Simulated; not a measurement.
## A barrier at the coupled-cluster level

Start structure (InH$_{5}$O$_{3}$, singlet), relaxed at PBE0-D4/def2-TZVP:

In1  (1.107, 1.065, 1.103)
O2  (-0.202, 1.147, -0.635)
O3  (-0.965, -0.758, 0.900)
O4  (1.526, -0.809, -0.598)
H5  (-1.068, -0.058, 0.207)
H6  (0.894, -0.240, -1.088)
H7  (-0.502, 1.958, -1.047)
H8  (-1.771, -0.775, 1.421)
H9  (0.981, -1.530, -0.262)
(Å)

The step: InHO ([OH][In]) + H₂O + H₂O → InHO ([OH][In]) + H₂O + H₂O; bonds formed: In1–O3, O2–H5; bonds broken: In1–O2, O3–H5. Program: an electronic-structure code. Basis: def2-TZVPP and def2-QZVPP. Cores are frozen in the correlated methods. Filled d shells of the heavier atoms are correlated. Core potentials replace the inner electrons of the atoms past krypton. The def2 sets are not built for correlating such inner shells, so the correlated values are less sure here. Extrapolation: Hartree–Fock as exp(−7.88 √X), correlation as X^−2.97. Energies below are by CCSD(T) at an estimated basis limit (MP2 extrapolated from triple and quadruple zeta, plus CCSD(T) − MP2 in triple zeta).

(1) What are the electronic barrier and the energy of the step, from the start structure to the end structure? (An estimate is asked for; the value comes from the calculation.)

No T1 diagnostic of these runs exceeds 0.016.

## Answers

(1) Computed: Barrier 0.244 eV; step energy 0.000 eV (both ends alike: a degenerate step); reverse barrier, their difference, 0.244 eV. Barrier and step energy count from the start structure, the reverse barrier from the end structure.

The saddle point: One imaginary mode of 683i cm⁻¹.
| pair | start (Å) | saddle (Å) | end (Å) |
| --- | --- | --- | --- |
| In1–O3 | 2.77 | 2.37 | 2.18 |
| O2–H5 | 1.71 | 1.21 | 0.99 |
| In1–O2 | 2.18 | 2.36 | 2.77 |
| O3–H5 | 0.99 | 1.21 | 1.70 |

Zero-point energy (harmonic, PBE0-D4): ZPE is 1.701 eV at the start and 1.601 eV at the saddle, so the barrier goes from 0.244 to 0.145 eV.

Labels in which every atom is bracketed show which atoms are joined, not bond orders.

For scale, one of the runs: CCSD(T)/def2-TZVPP, 213 basis functions, launched by `dft run in.yaml --threads 4 --pin off --events-out ev --progress --plain --max-ram 9574MiB`. Hardware: 4 CPU threads of an Arm Neoverse V2, shared host. Wall time 110 s; peak host memory 3.6 GiB.
